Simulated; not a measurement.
Reactions of CH$_{9}$AlN$_{2}$Si (`NC[SiH2][NH][AlH2]`).

Computed with an electronic-structure code on PBE0-D4/def2-TZVP structures; ΔE is electronic, products minus reactants. CCSD(T)/CBS is the MP2 limit (def2-TZVPP, def2-QZVPP) plus CCSD(T) − MP2 in def2-TZVPP, frozen cores. This one scheme is used for every species. Functionals use def2-TZVPP. Each species was taken in one conformer, which may not be the lowest. Close contacts that the SMILES don't draw, and that count in the energies: Al···F 2.01 Å in `FC[SiH2][NH][AlH2]`.

```json
{"reaction": "`NC[SiH2][NH][AlH2]` + HCl → `[AlH2][NH][SiH2]Cl` + CH₃NH₂", "CCSD(T)/CBS(def2) (kJ/mol)": "-121"}
{"reaction": "`NC[SiH2][NH][AlH2]` + H₂ → `[AlH2][NH][SiH3]` + CH₃NH₂", "CCSD(T)/CBS(def2) (kJ/mol)": "-28"}
{"reaction": "`NC[SiH2][NH][AlH2]` + H–F → `FC[SiH2][NH][AlH2]` + NH₃", "CCSD(T)/CBS(def2) (kJ/mol)": "-3"}
{"reaction": "`NC[SiH2][NH][AlH2]` + `[CH3][AlH][SiH3]` → `[CH3][Al]([AlH2])[SiH3]` + `NC[SiH2]N`", "CCSD(T)/CBS(def2) (kJ/mol)": "102"}
{"reaction": "`NC[SiH2][NH][AlH2]` + H–F → `F[SiH2][NH][AlH2]` + CH₃NH₂", "CCSD(T)/CBS(def2) (kJ/mol)": "?"}
{"reaction": "`NC[SiH2][NH][AlH2]` + `O[SiH3]` → `[AlH2][NH][SiH2]O[SiH3]` + CH₃NH₂", "CCSD(T)/CBS(def2) (kJ/mol)": "-137"}
{"reaction": "`NC[SiH2][NH][AlH2]` + `[OH][AlH2]` → `[AlH2][O][AlH2]` + `NC[SiH2]N`", "CCSD(T)/CBS(def2) (kJ/mol)": "-56"}
{"reaction": "`NC[SiH2][NH][AlH2]` + H₂O → `[OH][AlH2]` + `NC[SiH2]N`", "CCSD(T)/CBS(def2) (kJ/mol)": "?"}
{"reaction": "`NC[SiH2][NH][AlH2]` → `NC[NH][AlH2]` + `[SiH2]`", "CCSD(T)/CBS(def2) (kJ/mol)": "335"}
{"reaction": "`NC[SiH2][NH][AlH2]` + H₂S → `NC[SiH2]S` + `[NH2][AlH2]`", "CCSD(T)/CBS(def2) (kJ/mol)": "?"}
```

Question: Fill in the missing values. (Estimate.)

Answer: Computed: `NC[SiH2][NH][AlH2]` + H–F → `F[SiH2][NH][AlH2]` + CH₃NH₂: -162.5 kJ/mol; `NC[SiH2][NH][AlH2]` + H₂O → `[OH][AlH2]` + `NC[SiH2]N`: -32.4 kJ/mol; `NC[SiH2][NH][AlH2]` + H₂S → `NC[SiH2]S` + `[NH2][AlH2]`: -4.1 kJ/mol.

Largest T1 diagnostic: 0.014, for `[SiH2]`.

Wall-clock times of runs on species here (2 to 14 atoms): PBE0-D4/def2-TZVPP single point (23 runs), 0.05 to 5.5 s each; PBE0-D4/def2-TZVP relaxation (23 runs), 0.15 s to 3.1 min each; CCSD(T)/def2-TZVPP single point (23 runs), 0.1 s to 16 min each; PBE0-D4/def2-TZVP vibrational analysis (18 runs), 0.15 s to 3.2 min each. They ran on 2 to 4 threads of various AMD EPYC and Arm Neoverse processors (where recorded). Some hosts were shared with other jobs. The program was a development build.
